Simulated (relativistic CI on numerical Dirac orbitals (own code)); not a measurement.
Forbidden lines of Ds14+

These numbers are calculated, not measured: Dirac-Coulomb-Breit CI, KLI orbitals optimised for each configuration, model QED (radiative potential, 1s self-energy scaled to tabulated hydrogen-like ionisation energies), unscaled Slater integrals (own radial code, finite nucleus).

Configurations in the expansion (outside the closed core [Xe] 4f14 5d10): 5f10 6s2 6p6, 5f12 6s2 6p4, 5f11 6s2 6p5, 5f12 6p6, 5f11 6s 6p6, 5f12 6s 6p5, 5f11 6s2 6p4 7s, 5f11 6s 6p5 7s, 5f11 6p6 7s. Levels of other configurations are missing.

```
λ vac (Å)                   Lower                   Upper  Type   A (s⁻¹)  log gf
   2001.1   5f12 6s2 6p4 5I_8 [1]  5f12 6s2 6p4 5I_7 [19]    M1  3.02e+03   -4.57
   2150.3   5f12 6s2 6p4 3I_7 [2]  5f12 6s2 6p4 5H_6 [20]    M1  2.19e+03   -4.70
   2179.5   5f12 6s2 6p4 3H_6 [3]  5f12 6s2 6p4 5H_6 [20]    M1  9.77e+01   -6.04
   2281.6   5f12 6s2 6p4 3F_4 [4]  5f12 6s2 6p4 5G_4 [22]    M1  2.93e+02   -5.69
   2342.0   5f12 6s2 6p4 3F_4 [4]  5f12 6s2 6p4 3G_3 [21]    M1  6.48e+02   -5.43
   2382.4   5f12 6s2 6p4 3H_6 [3]  5f12 6s2 6p4 3H_5 [17]    M1  1.22e+02   -5.94
   2472.1   5f12 6s2 6p4 3D_3 [7]  5f12 6s2 6p4 1D_2 [23]    M1  5.39e+01   -6.61
   2610.6   5f12 6s2 6p4 3G_5 [6]  5f12 6s2 6p4 5G_4 [22]    M1  5.20e+02   -5.32
   2631.0   5f12 6s2 6p4 3F_4 [4]  5f12 6s2 6p4 3H_5 [17]    M1  7.09e+01   -6.09
   2704.9   5f12 6s2 6p4 3H_6 [5]  5f12 6s2 6p4 3H_5 [17]    M1  9.83e+02   -4.93
   2707.0   5f12 6s2 6p4 3D_3 [7]  5f12 6s2 6p4 5G_4 [22]    M1  1.10e+02   -5.96
   2730.6   5f12 6s2 6p4 3I_7 [2]  5f12 6s2 6p4 3H_6 [16]    M1  1.92e+01   -6.55
   2792.3   5f12 6s2 6p4 3D_3 [7]  5f12 6s2 6p4 3G_3 [21]    M1  7.85e+01   -6.19
   2841.7   5f12 6s2 6p4 3F_4 [8]  5f12 6s2 6p4 5G_4 [22]    M1  3.79e+01   -6.38
   2866.4  5f12 6s2 6p4 3F_2 [10]  5f12 6s2 6p4 1D_2 [23]    M1  9.28e+01   -6.24
   2935.9   5f12 6s2 6p4 3F_4 [8]  5f12 6s2 6p4 3G_3 [21]    M1  6.85e+02   -5.21
   3046.1   5f12 6s2 6p4 3G_5 [9]  5f12 6s2 6p4 5G_4 [22]    M1  2.23e+02   -5.55
   3078.3   5f12 6s2 6p4 3G_5 [6]  5f12 6s2 6p4 3H_5 [17]    M1  1.52e+02   -5.62
   3772.2   5f12 6s2 6p4 3G_5 [6]  5f12 6s2 6p4 3H_6 [16]    M1  3.35e+01   -6.03
   6682.2   5f12 6s2 6p4 3H_6 [3]   5f12 6s2 6p4 3G_5 [9]    M1  1.53e+01   -5.95
```

Terms are leading LS components. Brackets give the number of a level in order of energy, since labels repeat. The list gives strong lines, with weight on those to low levels, among the lowest 200 of 2965 levels, so that lines to higher ones, which can be the strongest, are missing. Levels whose partners in the same complex of configurations lie outside the list can be far off, and so can their lines. Rates are taken at the computed energies, electric ones in the length gauge.

At this charge transitions that keep the count of f electrons are usually good to a few per cent. Terms inside the open d or f shell come out 10 to 20 % too wide with unscaled integrals. Levels and lines within the n = 5 or 6 shells can be off by up to 10 % or somewhat more, and those that change n by about 2 %, since core polarisation is missing. Levels that differ in their count of f electrons can be misplaced by several ten thousand cm⁻¹, since the correlation energy of f electrons is missing or only estimated; rates across such gaps can be off by orders of magnitude. The computed lowest level isn't the tabulated ground level, which NIST ASD gives as 5f10 5I8; for such ions that label comes from theory and may be the wrong one.

(1) From the table, what is the radiative lifetime of 5f12 6s2 6p4 5G_4?

Answers

(1) The listed rates from this level add up to about 1.18e+03 s⁻¹, 99 % of its decay; with all channels τ = 8.39e-04 s.

LS names give the leading component of a level, which can be under half, so a name can repeat, a term be missing and a line seem to break the LS rules.

Timing: the run behind this needed 2.4 s (wall time) on one thread (processor not recorded).
